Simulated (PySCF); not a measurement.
Molfile (atoms numbered from 1):
```
C5H8O3S
     RDKit          3D

 17 17  0  0  0  0  0  0  0  0999 V2000
   -1.3725    1.1744    0.5384 C   0  0  0  0  0  0  0  0  0  0  0  0
   -0.9797    0.1119   -0.4704 C   0  0  2  0  0  0  0  0  0  0  0  0
   -1.3598   -1.3641   -0.1395 C   0  0  0  0  0  0  0  0  0  0  0  0
    0.1217   -1.6314   -0.1010 C   0  0  0  0  0  0  0  0  0  0  0  0
    0.4424   -0.3710   -0.3769 C   0  0  0  0  0  0  0  0  0  0  0  0
    1.9567    0.5178   -0.5235 S   0  0  0  0  0  6  0  0  0  0  0  0
    1.7377    1.6985   -1.2904 O   0  0  0  0  0  0  0  0  0  0  0  0
    3.0310   -0.3664   -0.8670 O   0  0  0  0  0  0  0  0  0  0  0  0
    2.1954    0.9444    1.0243 O   0  0  0  0  0  0  0  0  0  0  0  0
   -2.4433    1.3615    0.4977 H   0  0  0  0  0  0  0  0  0  0  0  0
   -0.8440    2.0975    0.3145 H   0  0  0  0  0  0  0  0  0  0  0  0
   -1.1067    0.8599    1.5448 H   0  0  0  0  0  0  0  0  0  0  0  0
   -1.2646    0.4195   -1.4773 H   0  0  0  0  0  0  0  0  0  0  0  0
   -1.8672   -1.4926    0.8137 H   0  0  0  0  0  0  0  0  0  0  0  0
   -1.9054   -1.8925   -0.9182 H   0  0  0  0  0  0  0  0  0  0  0  0
    0.6894   -2.5262    0.0720 H   0  0  0  0  0  0  0  0  0  0  0  0
    2.9618    0.4709    1.3490 H   0  0  0  0  0  0  0  0  0  0  0  0
  1  2  1  0
  2  3  1  0
  3  4  1  0
  4  5  2  0
  5  6  1  0
  6  7  2  0
  6  8  2  0
  6  9  1  0
  5  2  1  0
  1 10  1  0
  1 11  1  0
  1 12  1  0
  2 13  1  6
  3 14  1  0
  3 15  1  0
  4 16  1  0
  9 17  1  0
M  END
```

Geometry: GFN2-xTB; GIAO shifts from PySCF 2.14, gas phase, non-relativistic, averaged over equivalent atoms.

At CAM-B3LYP/6-31G (101 basis functions, 28 s wall time on 1 thread of an Arm Neoverse V1, shared host):
| atoms | δ (ppm) |
| --- | --- |
| C5 | 149.8 |
| C4 | 140.3 |
| C2 | 42.5 |
| C3 | 33.0 |
| C1 | 18.3 |
| O9 | 197.9 |
| O8 | 189.5 |
| O7 | 188.1 |
| H16 | 6.89 |
| H13 | 3.47 |
| H17 | 3.36 |
| H15 | 2.70 |
| H14 | 2.20 |
| H10/H11/H12 | 1.55 |

Scale: ¹³C (σref 200.28) and ¹H (σref 33.13) vs TMS; ¹⁷O (σref 322.77) against H2O (reference shieldings calculated alike).

What do these become at KT2/def2-SVP?

## Answers


| atoms | δ at KT2/def2-SVP | change |
| --- | --- | --- |
| C5 | 143.8 | -6.0 |
| C4 | 125.9 | -14.4 |
| C2 | 42.8 | +0.3 |
| C3 | 32.7 | -0.3 |
| C1 | 18.8 | +0.5 |
| O9 | 210.8 | +12.9 |
| O8 | 220.1 | +30.6 |
| O7 | 220.3 | +32.2 |
| H16 | 6.25 | -0.64 |
| H13 | 3.30 | -0.17 |
| H17 | 3.93 | +0.57 |
| H15 | 2.49 | -0.21 |
| H14 | 1.79 | -0.41 |
| H10/H11/H12 | 1.24 | -0.31 |

References, each an isolated molecule treated in the same way: ¹³C (σ = 194.95 ppm), ¹H (σ = 31.68 ppm) against TMS; H2O for ¹⁷O (σ = 339.35 ppm).

The largest change is at O7 (S=O oxygen). Cost: 170 basis functions, 53 s wall time on 1 thread of an Arm Neoverse V1, shared host. The order of the carbon signals is the same at both levels.

Experimental scales use liquid or dissolved standards, which lie at an offset from isolated H2O (liquid H2O: subtract about 36 ppm).
